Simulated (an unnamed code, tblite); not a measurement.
Cost and result up the ladder for BeMe(OH) (CH₄BeO) (7 atoms). Charge 0, multiplicity 1. Geometry: PBE-D4/def2-TZVP.

```xyz
7

Be   -0.434    0.435    0.186
C     0.808   -0.568   -0.370
H     0.948   -1.449    0.275
H     1.772   -0.035   -0.399
H     0.614   -0.940   -1.389
O    -1.432    1.352    0.630
H    -2.275    1.204    1.067
```

The unnamed code on 4 threads of Arm Neoverse N1 on a shared host; xTB runs through tblite. Times are rough, summed over both states, and most runs start from the orbitals of an earlier one. PBE0-D4/def2-TZVP serves as the yardstick here, not as an exact answer. The other state is a triplet.

The xTB rows come from tblite. HOMO above LUMO, or a gap near zero within one spin, warns that the state may not be the lowest or that an electron is smeared out.

xTB has no spin-polarisation term.

| level | functions | wall time | vertical triplet (eV) | difference from PBE0-D4/def2-TZVP (eV) | remarks |
| --- | --- | --- | --- | --- | --- |
| GFN2-xTB | 16 | – | 7.65 | 0.61 | – |
| GFN1-xTB | 20 | – | 7.23 | 0.19 | – |
| PBE-D4/def2-TZVP | 105 | 2.4 s | 6.60 | -0.43 | gap within one spin near zero (triplet) |
| PBE0-D4/def2-TZVP | 105 | 5.4 s | 7.03 | 0.00 | – |
| r2SCAN-D4/def2-TZVP (with forces) | 105 | 7.3 s | 6.84 | -0.19 | – |
